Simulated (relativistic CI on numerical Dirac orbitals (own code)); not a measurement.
**Calculated levels, Hs⁵⁰⁺**

These numbers are calculated, not measured: Dirac-Coulomb-Breit CI, KLI orbitals optimised for each configuration, a model potential for QED, unscaled Slater integrals (own radial code, finite nucleus).

Configuration list (outside the closed core [Ar] 3d10): 4s²4p⁶4d¹⁰4f¹², 4s²4p⁶4d⁹4f¹³, 4s²4p⁶4d¹⁰4f¹¹5s, 4s²4p⁶4d⁸4f¹⁴, 4s²4p⁶4d¹⁰4f¹⁰5s², 4s²4p⁵4d¹⁰4f¹³, 4s²4p⁶4d¹⁰4f¹¹5p, 4s²4p⁶4d¹⁰4f¹⁰5s5p, 4s²4p⁶4d⁹4f¹²5s, 4s²4p⁶4d¹⁰4f¹¹5d, 4s²4p⁶4d⁹4f¹¹5s², 4s²4p⁴4d¹⁰4f¹⁴, 4s²4p⁶4d¹⁰4f¹⁰5p², 4s²4p⁶4d¹⁰4f¹⁰5s5d, 4s4p⁶4d¹⁰4f¹³, 4s²4p⁶4d⁸4f¹³5s, 4s²4p⁶4d¹⁰4f¹¹5f, 4s²4p⁶4d⁹4f¹²5p, 4s²4p⁵4d⁹4f¹⁴, 4s²4p⁶4d¹⁰4f¹¹6s, 4s²4p⁶4d¹⁰4f¹¹5g, 4s²4p⁶4d⁸4f¹³5d, 4s²4p⁵4d¹⁰4f¹¹5s², 4s²4p⁵4d¹⁰4f¹²5s, 4p⁶4d¹⁰4f¹⁴, 4s²4p⁶4d¹⁰4f¹¹6d, 4s4p⁶4d⁹4f¹⁴, 4s²4p⁶4d¹⁰4f¹¹7s, 4s²4p⁴4d¹⁰4f¹³5s, 4s4p⁵4d¹⁰4f¹⁴, 4s4p⁶4d¹⁰4f¹²5s, 4s4p⁵4d¹⁰4f¹³5s, 4p⁶4d¹⁰4f¹³5s, 4s4p⁶4d¹⁰4f¹²6s, 4p⁶4d¹⁰4f¹³5p. Levels of other configurations are missing.

The lowest level is 4s²4p⁶4d¹⁰4f¹² ³H6, with 93 % of that term; Hund's rules for 4s²4p⁶4d¹⁰4f¹² give ³H with J = 6, in agreement.

| No. | Configuration | Term | J | E (eV) | % | Landé g | jj configuration (%) |
| --- | --- | --- | --- | --- | --- | --- | --- |
| 1 | 4s²4p⁶4d¹⁰4f¹² | ³H | 6 | 0.000 | 93 | 1.146 | 4f7/2^6 (99) |
| 2 | 4s²4p⁶4d¹⁰4f¹² | ³F | 4 | 1.943 | 60 | 1.134 | 4f7/2^6 (100) |
| 3 | 4s²4p⁶4d¹⁰4f¹² | ¹D | 2 | 9.716 | 53 | 1.074 | 4f7/2^6 (99) |
| 4 | 4s²4p⁶4d¹⁰4f¹² | ³P | 0 | 22.331 | 57 |  | 4f7/2^6 (98) |
| 5 | 4s²4p⁶4d¹⁰4f¹² | ³H | 5 | 30.145 | 100 | 1.024 | 4f5/2^5 4f7/2^7 (100) |
| 6 | 4s²4p⁶4d¹⁰4f¹² | ¹G | 4 | 32.690 | 38 | 1.031 | 4f5/2^5 4f7/2^7 (100) |
| 7 | 4s²4p⁶4d¹⁰4f¹² | ³F | 3 | 33.399 | 100 | 1.075 | 4f5/2^5 4f7/2^7 (100) |
| 8 | 4s²4p⁶4d¹⁰4f¹² | ³P | 2 | 40.274 | 57 | 1.148 | 4f5/2^5 4f7/2^7 (97) |
| 9 | 4s²4p⁶4d¹⁰4f¹² | ¹I | 6 | 41.869 | 93 | 1.003 | 4f5/2^5 4f7/2^7 (99) |
| 10 | 4s²4p⁶4d¹⁰4f¹² | ³P | 1 | 44.952 | 100 | 1.493 | 4f5/2^5 4f7/2^7 (100) |
| 11 | 4s²4p⁶4d¹⁰4f¹² | ³H | 4 | 62.526 | 71 | 0.857 | 4f5/2^4 4f7/2^8 (100) |
| 12 | 4s²4p⁶4d¹⁰4f¹² | ¹D | 2 | 69.165 | 43 | 0.918 | 4f5/2^4 4f7/2^8 (98) |
| 13 | 4s²4p⁶4d¹⁰4f¹² | ¹S | 0 | 85.267 | 57 |  | 4f5/2^4 4f7/2^8 (98) |
| 14 | 4s²4p⁶4d¹⁰4f¹¹5s | ⁵I° | 8 | 401.463 | 77 | 1.210 | 4f7/2^5 5s (97) |
| 15 | 4s²4p⁶4d¹⁰4f¹¹5s | ³I° | 7 | 404.220 | 55 | 1.104 | 4f7/2^5 5s (97) |
| 16 | 4s²4p⁶4d¹⁰4f¹¹5s | ³G° | 5 | 407.598 | 46 | 1.232 | 4f7/2^5 5s (99) |
| 17 | 4s²4p⁶4d¹⁰4f¹¹5s | ³F° | 4 | 409.154 | 25 | 1.046 | 4f7/2^5 5s (99) |
| 18 | 4s²4p⁶4d¹⁰4f¹¹5s | ³H° | 6 | 409.914 | 49 | 1.210 | 4f7/2^5 5s (98) |
| 19 | 4s²4p⁶4d¹⁰4f¹¹5s | ³P° | 2 | 411.652 | 40 | 1.395 | 4f7/2^5 5s (99) |
| 20 | 4s²4p⁶4d¹⁰4f¹¹5s | ³G° | 5 | 411.713 | 27 | 1.059 | 4f7/2^5 5s (97) |
| 21 | 4s²4p⁶4d¹⁰4f¹¹5s | ³D° | 1 | 412.391 | 41 | 0.920 | 4f7/2^5 5s (99) |
| 22 | 4s²4p⁶4d¹⁰4f¹¹5s | ³D° | 3 | 418.739 | 61 | 1.297 | 4f7/2^5 5s (96) |
| 23 | 4s²4p⁶4d¹⁰4f¹¹5s | ³D° | 2 | 419.738 | 35 | 1.012 | 4f7/2^5 5s (96) |
| 24 | 4s²4p⁶4d¹⁰4f¹¹5s | ³F° | 4 | 422.566 | 50 | 1.260 | 4f7/2^5 5s (95) |
| 25 | 4s²4p⁶4d¹⁰4f¹¹5s | ¹F° | 3 | 423.859 | 27 | 1.034 | 4f7/2^5 5s (95) |
| 26 | 4s²4p⁶4d¹⁰4f¹¹5s | ⁵I° | 7 | 431.851 | 72 | 1.150 | 4f5/2^5 4f7/2^6 5s (98) |
| 27 | 4s²4p⁶4d¹⁰4f¹¹5s | ⁵I° | 6 | 432.949 | 50 | 1.031 | 4f5/2^5 4f7/2^6 5s (98) |
| 28 | 4s²4p⁶4d¹⁰4f¹¹5s | ⁵F° | 5 | 437.405 | 38 | 1.144 | 4f5/2^5 4f7/2^6 5s (99) |
| 29 | 4s²4p⁶4d¹⁰4f¹¹5s | ³H° | 4 | 437.608 | 32 | 0.995 | 4f5/2^5 4f7/2^6 5s (99) |
| 30 | 4s²4p⁶4d¹⁰4f¹¹5s | ⁵G° | 6 | 438.641 | 38 | 1.185 | 4f5/2^5 4f7/2^6 5s (98) |
| 31 | 4s²4p⁶4d¹⁰4f¹¹5s | ⁵F° | 4 | 439.763 | 30 | 1.151 | 4f5/2^5 4f7/2^6 5s (99) |
| 32 | 4s²4p⁶4d¹⁰4f¹¹5s | ⁵S° | 2 | 439.977 | 49 | 1.511 | 4f5/2^5 4f7/2^6 5s (99) |
| 33 | 4s²4p⁶4d¹⁰4f¹¹5s | ³G° | 3 | 440.001 | 34 | 1.019 | 4f5/2^5 4f7/2^6 5s (99) |
| 34 | 4s²4p⁶4d¹⁰4f¹¹5s | ⁵G° | 5 | 440.031 | 26 | 1.064 | 4f5/2^5 4f7/2^6 5s (97) |
| 35 | 4s²4p⁶4d¹⁰4f¹¹5s | ³K° | 8 | 440.059 | 56 | 1.117 | 4f5/2^5 4f7/2^6 5s (95) |
| 36 | 4s²4p⁶4d¹⁰4f¹¹5s | ³K° | 7 | 441.217 | 30 | 1.003 | 4f5/2^5 4f7/2^6 5s (97) |
| 37 | 4s²4p⁶4d¹⁰4f¹¹5s | ³S° | 1 | 441.486 | 44 | 1.095 | 4f5/2^5 4f7/2^6 5s (99) |
| 38 | 4s²4p⁶4d¹⁰4f¹¹5s | ⁵G° | 5 | 442.766 | 43 | 1.212 | 4f5/2^5 4f7/2^6 5s (97) |
| 39 | 4s²4p⁶4d¹⁰4f¹¹5s | ³D° | 3 | 443.905 | 51 | 1.264 | 4f5/2^5 4f7/2^6 5s (98) |
| 40 | 4s²4p⁶4d¹⁰4f¹¹5s | ³G° | 4 | 444.106 | 34 | 1.099 | 4f5/2^5 4f7/2^6 5s (98) |
| 41 | 4s²4p⁶4d¹⁰4f¹¹5s | ¹D° | 2 | 444.883 | 38 | 0.993 | 4f5/2^5 4f7/2^6 5s (97) |
| 42 | 4s²4p⁶4d¹⁰4f¹¹5s | ³P° | 0 | 445.051 | 76 |  | 4f5/2^5 4f7/2^6 5s (100) |
| 43 | 4s²4p⁶4d¹⁰4f¹¹5s | ³P° | 1 | 445.995 | 47 | 1.299 | 4f5/2^5 4f7/2^6 5s (99) |
| 44 | 4s²4p⁶4d¹⁰4f¹¹5s | ³I° | 7 | 446.516 | 70 | 1.094 | 4f5/2^5 4f7/2^6 5s (99) |
| 45 | 4s²4p⁶4d¹⁰4f¹¹5s | ³I° | 6 | 446.553 | 56 | 1.007 | 4f5/2^5 4f7/2^6 5s (99) |
| 46 | 4s²4p⁶4d¹⁰4f¹¹5s | ¹I° | 6 | 447.857 | 50 | 1.054 | 4f5/2^5 4f7/2^6 5s (98) |
| 47 | 4s²4p⁶4d¹⁰4f¹¹5s | ³I° | 5 | 447.878 | 47 | 0.948 | 4f5/2^5 4f7/2^6 5s (99) |
| 48 | 4s²4p⁶4d¹⁰4f¹¹5s | ³L° | 9 | 448.150 | 100 | 1.102 | 4f5/2^5 4f7/2^6 5s (100) |
| 49 | 4s²4p⁶4d¹⁰4f¹¹5s | ⁵D° | 2 | 448.540 | 36 | 1.063 | 4f5/2^5 4f7/2^6 5s (98) |
| 50 | 4s²4p⁶4d¹⁰4f¹¹5s | ⁵D° | 4 | 448.658 | 62 | 1.348 | 4f5/2^5 4f7/2^6 5s (97) |
| 51 | 4s²4p⁶4d¹⁰4f¹¹5s | ³D° | 1 | 449.005 | 63 | 0.752 | 4f5/2^5 4f7/2^6 5s (98) |
| 52 | 4s²4p⁶4d¹⁰4f¹¹5s | ¹L° | 8 | 449.271 | 52 | 0.998 | 4f5/2^5 4f7/2^6 5s (100) |
| 53 | 4s²4p⁶4d¹⁰4f¹¹5s | ³D° | 2 | 449.672 | 35 | 0.868 | 4f5/2^5 4f7/2^6 5s (97) |
| 54 | 4s²4p⁶4d¹⁰4f¹¹5s | ³F° | 3 | 449.948 | 20 | 1.079 | 4f5/2^5 4f7/2^6 5s (98) |
| 55 | 4s²4p⁶4d¹⁰4f¹¹5s | ³D° | 3 | 451.062 | 55 | 1.207 | 4f5/2^5 4f7/2^6 5s (95) |
| 56 | 4s²4p⁶4d¹⁰4f¹¹5s | ³H° | 4 | 454.895 | 58 | 0.883 | 4f5/2^5 4f7/2^6 5s (95) |
| 57 | 4s²4p⁶4d¹⁰4f¹¹5s | ³G° | 5 | 455.104 | 36 | 1.077 | 4f5/2^5 4f7/2^6 5s (96) |
| 58 | 4s²4p⁶4d¹⁰4f¹¹5s | ³G° | 3 | 460.683 | 78 | 0.816 | 4f5/2^5 4f7/2^6 5s (93) |
| 59 | 4s²4p⁶4d¹⁰4f¹¹5s | ³G° | 4 | 461.125 | 42 | 1.072 | 4f5/2^5 4f7/2^6 5s (92) |
| 60 | 4s²4p⁶4d¹⁰4f¹¹5s | ⁵I° | 5 | 464.975 | 55 | 0.936 | 4f5/2^4 4f7/2^7 5s (97) |
| 61 | 4s²4p⁶4d¹⁰4f¹¹5s | ⁵I° | 6 | 465.133 | 38 | 1.080 | 4f5/2^4 4f7/2^7 5s (98) |
| 62 | 4s²4p⁶4d¹⁰4f¹¹5s | ⁵I° | 4 | 468.431 | 41 | 0.886 | 4f5/2^4 4f7/2^7 5s (96) |
| 63 | 4s²4p⁶4d¹⁰4f¹¹5s | ³I° | 5 | 469.075 | 39 | 1.057 | 4f5/2^4 4f7/2^7 5s (99) |
| 64 | 4s²4p⁶4d¹⁰4f¹¹5s | ³F° | 2 | 471.890 | 87 | 0.690 | 4f5/2^5 4f7/2^6 5s (92) |
| 65 | 4s²4p⁶4d¹⁰4f¹¹5s | ⁵F° | 3 | 472.231 | 29 | 1.120 | 4f5/2^4 4f7/2^7 5s (77) |
| 66 | 4s²4p⁶4d¹⁰4f¹¹5s | ⁵F° | 2 | 472.418 | 36 | 1.102 | 4f5/2^4 4f7/2^7 5s (95) |
| 67 | 4s²4p⁶4d¹⁰4f¹¹5s | ³F° | 3 | 472.872 | 35 | 0.998 | 4f5/2^5 4f7/2^6 5s (69) |
| 68 | 4s²4p⁶4d¹⁰4f¹¹5s | ⁵F° | 1 | 473.692 | 35 | 0.924 | 4f5/2^4 4f7/2^7 5s (98) |
| 69 | 4s²4p⁶4d¹⁰4f¹¹5s | ³F° | 2 | 473.990 | 34 | 1.096 | 4f5/2^4 4f7/2^7 5s (99) |
| 70 | 4s²4p⁶4d¹⁰4f¹¹5s | ³K° | 6 | 474.112 | 60 | 0.913 | 4f5/2^4 4f7/2^7 5s (98) |

Energies count from the lowest computed level; ° marks odd parity. Filled j subshells are mostly left out of the jj labels.

The mean weight of the leading LS term, summed over parents, in these 70 levels is 51 %, and that of the leading jj configuration (from the same eigenvectors) 97 %, so jj coupling describes them better and the LS labels are nominal.

At this charge energies of transitions that change n are usually good to better than 1 %, and those within a shell (Δn = 0) to a few per cent.

LS names give the leading component of a level, which can be under half, so a name can repeat, a term be missing and a line seem to break the LS rules.

Run time: the calculation behind this needed 12 s on one thread (processor not recorded).
